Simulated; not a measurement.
Pd II, configuration [Kr] 4d9 (the NIST ground configuration).

Method: scalar-relativistic Kohn-Sham, MS2 meta-GGA, spin-polarised, spherical densities, finite nucleus; open shells are filled with parallel spins first (spin-orbit coupling, left out, can overturn this in heavy ions); meta-GGA in the generalised Kohn-Sham scheme; Fermi nuclear charge, rms radius 4.5318 fm; computed with a radial shooting solver on a logarithmic mesh with Libxc functionals.

Energy parts (hartree):
total: -5045.40471
kinetic: 5233.39881
electron-nucleus: -12173.87063
Hartree: 2038.49417
exchange-correlation: -143.42706

Orbitals (lengths in bohr, moments of r in powers of bohr; r(90%) holds 90 % of the orbital's charge):
1s up: occ. 1; eigenvalue (hartree) -889.5347; r(90%) 0.0571; <1/r> 48.25
1s down: occ. 1; eigenvalue (hartree) -889.5346; r(90%) 0.0571; <1/r> 48.25
2s up: occ. 1; eigenvalue (hartree) -130.4738; r(90%) 0.213; <1/r> 10.96
2s down: occ. 1; eigenvalue (hartree) -130.4694; r(90%) 0.213; <1/r> 10.96
2p up: occ. 3; eigenvalue (hartree) -116.8437; r(90%) 0.196; <1/r> 10.58
2p down: occ. 3; eigenvalue (hartree) -116.8399; r(90%) 0.196; <1/r> 10.58
3s up: occ. 1; eigenvalue (hartree) -24.03405; r(90%) 0.557; <1/r> 3.837
3s down: occ. 1; eigenvalue (hartree) -24.03306; r(90%) 0.557; <1/r> 3.836
3p up: occ. 3; eigenvalue (hartree) -19.51705; r(90%) 0.569; <1/r> 3.647
3p down: occ. 3; eigenvalue (hartree) -19.51460; r(90%) 0.569; <1/r> 3.647
3d up: occ. 5; eigenvalue (hartree) -12.41104; r(90%) 0.567; <1/r> 3.416
3d down: occ. 5; eigenvalue (hartree) -12.40513; r(90%) 0.567; <1/r> 3.416
4s up: occ. 1; eigenvalue (hartree) -3.63355; r(90%) 1.38; <1/r> 1.442
4s down: occ. 1; eigenvalue (hartree) -3.60293; r(90%) 1.37; <1/r> 1.444
4p up: occ. 3; eigenvalue (hartree) -2.34969; r(90%) 1.54; <1/r> 1.295
4p down: occ. 3; eigenvalue (hartree) -2.31795; r(90%) 1.54; <1/r> 1.296
4d up: occ. 5; eigenvalue (hartree) -0.54828; r(90%) 2.34; <1/r> 0.9331
4d down: occ. 4; eigenvalue (hartree) -0.51971; r(90%) 2.37; <1/r> 0.9275
5s up: occ. 0; eigenvalue (hartree) -0.39863; r(90%) 4.30; <1/r> 0.4361
5s down: occ. 0; eigenvalue (hartree) -0.38807; r(90%) 4.35; <1/r> 0.4307
5p up: occ. 0; eigenvalue (hartree) -0.22276; r(90%) 5.68; <1/r> 0.3306
5p down: occ. 0; eigenvalue (hartree) -0.21674; r(90%) 5.78; <1/r> 0.3250

The highest occupied level is 4d down at -14.142 eV. Summed over all electrons, <r^2> = 35.91 bohr^2, which gives a Langevin (diamagnetic) susceptibility term of -28.4 x 10^-6 cm^3/mol.

The calculation behind this took 0.24 s (wall time) on one thread (processor not recorded).
